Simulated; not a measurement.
`[OH][GeH2][NH][SiH](O)F` + `O[SiH2]C[SiH](O)Cl` → `[OH][GeH2][CH2][SiH](O)Cl` + `O[SiH2]N[SiH](O)F`  (redistribution)

Isolated molecules relaxed with PBE0-D4/def2-TZVP; ΔE leaves out vibrations. CCSD(T)/CBS is the MP2 limit (def2-TZVPP, def2-QZVPP) plus CCSD(T) − MP2 in def2-TZVPP, frozen cores. Functionals use def2-TZVPP. For Ge outer-core shells are correlated without core-valence functions, which leaves a few kJ/mol of doubt a bond. Scalar relativity is left out up to krypton. Each species was taken in one conformer, which may not be the lowest.

```json
{"species": "`[OH][GeH2][NH][SiH](O)F`", "PBE energy (Eh)": "-2674.70241"}
{"species": "`O[SiH2]C[SiH](O)Cl`", "PBE energy (Eh)": "-1231.53287"}
{"species": "`[OH][GeH2][CH2][SiH](O)Cl`", "PBE energy (Eh)": "-3018.84142"}
{"species": "`O[SiH2]N[SiH](O)F`", "PBE energy (Eh)": "-887.40331"}
```

**Question.** Work out ΔE.

**Answer.** ΔE = (-3018.84142) + (-887.40331) − (-2674.70241) − (-1231.53287) = -0.00945 Eh = -24.8 kJ/mol. CCSD(T)/CBS gives -26.2 kJ/mol.

Largest T1 diagnostic among the species: 0.012.

The D4 term adds +6.0 kJ/mol with B3LYP and +3.1 kJ/mol with PBE0; it sums over pairs of atoms, weighted by their polarisabilities, and B3LYP, whose exchange is more repulsive, gets the larger term. In def2-TZVPP, CCSD(T) changes the Hartree–Fock value by +7.9 kJ/mol (the triples alone add +1.8 kJ/mol) and MP2 changes it by +6.9 kJ/mol.

B3LYP here is the variant with VWN-RPA as its local correlation; programs differ in this.

Wall times of runs on species here (12 to 13 atoms): PBE0-D4/def2-TZVPP single point (4 runs), 3.8 to 14 s each; MP2/def2-QZVPP single point (4 runs), 5.5 to 17 s each; CCSD(T)/def2-TZVPP single point (4 runs), 10 to 18 s each; PBE0-D4/def2-TZVP relaxation (4 runs), 38 to 76 s each. They ran on one NVIDIA H100 GPU, with 2 threads of AMD EPYC 7R13. The hosts and some GPUs were shared, so the times are rough. The program was a development build.
